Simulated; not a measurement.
Reaction (formal exchange of groups at the Se–Ge bond): `C[O][GeH]([CH3])[SeH]` + `OC(S)S` → `OC(S)(S)[SeH]` + `C[O][GeH2][CH3]`

Program: an electronic-structure code. Geometries: PBE0-D4/def2-TZVP. ΔE: electronic, gas phase. CCSD(T)/CBS adds triple-zeta CCSD(T) − MP2 to the extrapolated MP2 energy (def2 sets, frozen cores). Functionals use def2-TZVPP. B3LYP here is the variant with VWN-RPA as its local correlation; programs differ in this. For Ge, Se outer-core shells are correlated without core-valence functions, which leaves a few kJ/mol of doubt a bond. Scalar relativity is left out up to krypton. Each species was taken in one conformer, which may not be the lowest.

```
          level  ΔE (eV)
         PBE-D4     1.29
        PBE0-D4     1.36
       B3LYP-D4     1.33
         B2PLYP     1.34
         r2SCAN     1.35
CCSD/def2-TZVPP     1.36
  HF/def2-QZVPP     1.51
   HF/CBS(def2)     1.51
```

**Question.** What does CCSD(T)/CBS give? (Estimate.)

**Answer.** Computed: +1.30 eV. The listed levels differ from it by -0.01, 0.06, 0.03, 0.04, 0.05, 0.06, 0.21, 0.21 eV.

Largest T1 diagnostic among the species: 0.012.

From PBE to PBE0 (25 % exact exchange), in def2-TZVPP and without D4, ΔE moves by +0.06 eV. In def2-TZVPP, CCSD(T) changes the Hartree–Fock value by −0.19 eV (the triples alone add −0.04 eV) and MP2 changes it by −0.23 eV.

CCSD(T)/CBS has its own doubt, a few kJ/mol and more with outer-core shells, so smaller differences from it don't rank the levels.

Wall-clock times of runs on species here (8 to 13 atoms): PBE-D4/def2-TZVPP single point (4 runs), 1.6 to 14 s each on 2 to 4 threads, plus one NVIDIA H100 GPU for one of the runs; PBE0-D4/def2-TZVP vibrational analysis (3 runs), 90 s to 8.5 min each on 2 to 4 threads. They ran on various AMD EPYC, Arm Neoverse and Intel Xeon processors (where recorded). Some hosts and some GPUs were shared, and the program was a development build.
